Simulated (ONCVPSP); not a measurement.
**Scattering properties, ONCV potential for Ce (Z = 58)**

| Property | Result |
| --- | --- |
| Element | cerium (Ce) |
| Generator | ONCVPSP 4.0.1 |
| Type | optimised norm-conserving Vanderbilt (ONCV) |
| Functional | PBE |
| Relativity | scalar-relativistic |
| Frozen core | [Kr] 4d10 |
| Valence charge | 12 |
| Reference configuration | 4f1 5s2 5p6 5d1 6s2 |
| Partial waves | 5s+6s: rc 2.76 bohr, ncon 4, nbas 8, qcut 5.9 1/bohr, 2 projectors; 5p: rc 2.10 bohr, ncon 4, nbas 8, qcut 5.8 1/bohr, 1 projector; 5d: rc 4.92 bohr, ncon 3, nbas 7, qcut 3.8 1/bohr, 3 projectors, debl 1.1 Ha; 4f: rc 1.04 bohr, ncon 3, nbas 7, qcut 14.4 1/bohr, 1 projector |
| Local potential | polynomial inside 0.92 bohr (lpopt 4, dvloc0 3 Ha) |
| Core correction | none |

The phase is arctan(r·R′/R) of the radial function R(r), unwrapped; energies in Ha, scanned from -3 to 5 Ha. A pole is an energy at which the radial function vanishes at the test radius. The pseudo phase is shifted by a multiple of π to meet the all-electron one at the reference energy, and phase errors are pseudo minus all-electron; the curves can meet again beyond the range given. Levels narrower than the energy grid can be missing from the lists of poles.

A narrow feature of the pseudo curve, probably an extra level, lies near -0.80 Ha in the p channel; the grid steps over it, so the window and error are not given (n/a).

| channel | radius (bohr) | reference energy (Ha) | poles, all-electron | poles, pseudo | unbroken range about the reference energy with phases within 0.05 rad | phase error 1 Ha above the reference energy (rad) |
| --- | --- | --- | --- | --- | --- | --- |
| s | 2.81 | -0.14 | -1.42, 1.84 | -1.42, 1.82 | below 3.1 | -0.001 |
| p | 2.13 | -0.85 | -0.00 | 0.07 | n/a | n/a |
| d | 4.99 | -0.11 | -0.07, 0.72, 2.06, 3.89 | -0.07, 0.72, 2.06, 4.15 | below 2.2 | -0.000 |
| f | 1.05 | -0.20 | 2.28 | 2.45 | below 4.2 | +0.004 |

Note: ghosts flagged at negative energy: s at -100.7 eV, p at -21.2 eV; GHOST(+) flagged for d at 60.5 eV. A true bound ghost makes a file unfit for plane-wave use.

Phases in the s channel:

| E (Ha) | all-electron | pseudo |
| --- | --- | --- |
| -2.98 | 1.370 | 1.370 |
| -2.76 | 1.356 | 1.356 |
| -2.54 | 1.337 | 1.337 |
| -2.32 | 1.312 | 1.312 |
| -2.10 | 1.271 | 1.271 |
| -1.88 | 1.188 | 1.188 |
| -1.66 | 0.750 | 0.750 |
| -1.44 | -1.528 | -1.529 |
| -1.22 | -1.741 | -1.741 |
| -1.00 | -1.831 | -1.831 |
| -0.78 | -1.917 | -1.917 |
| -0.56 | -2.032 | -2.032 |
| -0.34 | -2.230 | -2.230 |
| -0.12 | -2.646 | -2.646 |
| 0.10 | -3.421 | -3.421 |
| 0.32 | -4.036 | -4.037 |
| 0.54 | -4.320 | -4.320 |
| 0.76 | -4.463 | -4.464 |
| 0.98 | -4.548 | -4.549 |
| 1.20 | -4.606 | -4.607 |
| 1.42 | -4.649 | -4.651 |
| 1.64 | -4.684 | -4.686 |
| 1.86 | -4.715 | -4.717 |
| 2.08 | -4.743 | -4.747 |
| 2.30 | -4.772 | -4.778 |
| 2.52 | -4.803 | -4.812 |
| 2.74 | -4.840 | -4.856 |
| 2.96 | -4.889 | -4.919 |
| 3.18 | -4.962 | -5.029 |
| 3.40 | -5.093 | -5.285 |
| 3.62 | -5.397 | -6.163 |
| 3.84 | -6.277 | -7.210 |
| 4.06 | -7.164 | -7.522 |
| 4.28 | -7.471 | -7.645 |
| 4.50 | -7.600 | -7.711 |
| 4.72 | -7.670 | -7.754 |
| 4.94 | -7.715 | -7.786 |

Time and hardware: the ONCVPSP run behind this took 5.7 s on one thread (processor not recorded).
